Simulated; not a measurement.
Basis-set extrapolation for C2H3BClNO2 (`BOC(Cl)OC#N`) (PBE0-D4/def2-TZVP geometry, frozen core). Multiplicity 1, RHF reference.

|  | def2-TZVPP | def2-QZVPP |
| --- | --- | --- |
| HF | -765.963311 | -765.989491 |
| MP2 correlation | -1.247678 | -1.343797 |
| CCSD(T) correlation | -1.334880 | not run |

Energies in hartree. Use E(X) = E(∞) + A·exp(−7.88·√X) for Hartree–Fock and E(X) = E(∞) + B·X^(−2.97) for correlation, with X = 3 and 4, and add CCSD(T) minus MP2 of the smaller set to the MP2 limit.

Problem. What is the CCSD(T) energy at the basis-set limit?

Solution. HF limit: -765.989491 + (-0.026180) × 0.13774 = -765.99310. MP2 limit: -1.343797 + (-0.096119) × 0.74074 = -1.41500. Higher-order term: -1.334880 − (-1.247678) = -0.08720. Total: -767.49530 hartree, 5.36 eV below CCSD(T)/def2-TZVPP.

Wall-clock times of runs on this molecule (10 atoms): PBE0-D4/def2-TZVPP single point, 3.9 s; CCSD(T)/def2-TZVPP single point, 5.7 min. They ran on 4 threads of Arm Neoverse V2. The hosts were shared, and the program was a development build.
